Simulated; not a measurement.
Question: Ionisation of the einsteinium ion Es+, [Rn] 5f11 7s1, to [Rn] 5f11 as the strength of local exchange is varied. Method: Dirac Kohn-Sham, Slater X-alpha exchange (alpha = 2/3 is LDA exchange), no correlation, spin-unpolarised, spherical densities, finite nucleus; open shells are shared between the two j in proportion to 2j + 1; Fermi nuclear charge, rms radius 5.85 fm (estimated from 0.836 A^(1/3) + 0.57 fm); computed with a radial shooting solver on a logarithmic mesh with Libxc functionals.

alpha  E(Es+) (hartree)  exchange (hartree)  IE (eV)  -e of the level emptied (eV)  <r> of it (bohr)
0.68        -33952.6553           -533.0809   11.869                 8.899 (7s1/2)             3.561
0.757       -34013.0760           -594.5665   12.299                 9.329 (7s1/2)             3.501
0.85        -34086.2036           -669.1294   12.832                 9.865 (7s1/2)             3.432
0.904       -34128.7409           -712.5750   13.148                10.184 (7s1/2)             3.393
x           -33942.4657           -522.7225   11.798                 8.828 (7s1/2)             3.571

Which alpha was used in the last row?

Answer: alpha = 0.667. NIST Atomic Spectra Database: 12.2 +/- 0.4 eV (semi-empirical). The Delta-SCF value meets it near alpha = 0.74. Spin polarisation and multiplet splitting are left out, so open shells lie too high by an amount that depends on their filling. Sharing an open shell by 2j + 1 raises it above the true ground level by a part of the spin-orbit splitting, which enters the differences from NIST.

Beside tabulated values, note that spin-unpolarised runs miss the spin-polarisation part of the exchange energy of open shells.

Run times: 10 timed runs behind this took 0.15 to 0.16 s of wall time each (median 0.15 s), on one thread (processor not recorded).
